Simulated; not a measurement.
Cf+, configuration [Rn] 5f9 6d0.5 7s1.5 (fractional occupations, a model configuration). Calculated with a radial shooting solver on a logarithmic mesh with Libxc functionals: Dirac Kohn-Sham, PBEsol, spin-unpolarised, spherical densities, point nucleus; open shells fill j = l - 1/2 first.

Unscreened Slater integrals over Kohn-Sham orbitals (eV). Large and small components are both included. Empty in this configuration: 6d5/2.

integral           value
F0(6d3/2,6d3/2)   9.3038
F2(6d3/2,6d3/2)   4.8069
F0(6d3/2,7s1/2)   7.9252
G2(6d3/2,7s1/2)   3.0662
F0(6d3/2,5f7/2)   11.710
F2(6d3/2,5f7/2)   3.6483
G3(6d3/2,5f7/2)   1.5693
G5(6d3/2,5f7/2)   1.1691
F0(6d3/2,5f5/2)   11.760
F2(6d3/2,5f5/2)   3.5552
G1(6d3/2,5f5/2)   1.9708
G3(6d3/2,5f5/2)   1.4602
F0(6d3/2,6d5/2)   9.0128
F2(6d3/2,6d5/2)   4.6409
G2(6d3/2,6d5/2)   4.6280
G4(6d3/2,6d5/2)   3.0297
F0(7s1/2,7s1/2)   7.1929
F0(7s1/2,5f7/2)   9.0757
G3(7s1/2,5f7/2)  0.53630
F0(7s1/2,5f5/2)   9.1007
G3(7s1/2,5f5/2)  0.50049
F0(7s1/2,6d5/2)   7.7668
G2(7s1/2,6d5/2)   3.2567
F0(5f7/2,5f7/2)   21.347
F2(5f7/2,5f7/2)   10.483
F4(5f7/2,5f7/2)   6.8107
F6(5f7/2,5f7/2)   4.9891
F0(5f7/2,5f5/2)   21.675
F2(5f7/2,5f5/2)   10.658
F4(5f7/2,5f5/2)   6.9301
G2(5f7/2,5f5/2)   10.641
G4(5f7/2,5f5/2)   6.9215
G6(5f7/2,5f5/2)   5.0729
F0(5f7/2,6d5/2)   11.099
F2(5f7/2,6d5/2)   3.2548
F4(5f7/2,6d5/2)   1.6590
G1(5f7/2,6d5/2)   1.7858
G3(5f7/2,6d5/2)   1.3198
G5(5f7/2,6d5/2)  0.98778
F0(5f5/2,5f5/2)   22.016
F2(5f5/2,5f5/2)   10.849
F4(5f5/2,5f5/2)   7.0629
F0(5f5/2,6d5/2)   11.142
F2(5f5/2,6d5/2)   3.1646
F4(5f5/2,6d5/2)   1.5873
G1(5f5/2,6d5/2)   1.6195
G3(5f5/2,6d5/2)   1.2215
G5(5f5/2,6d5/2)  0.92064
F0(6d5/2,6d5/2)   8.7501
F2(6d5/2,6d5/2)   4.5137
F4(6d5/2,6d5/2)   2.9517

Timing: the run behind this took 0.2 s (wall time) on one thread (processor not recorded).
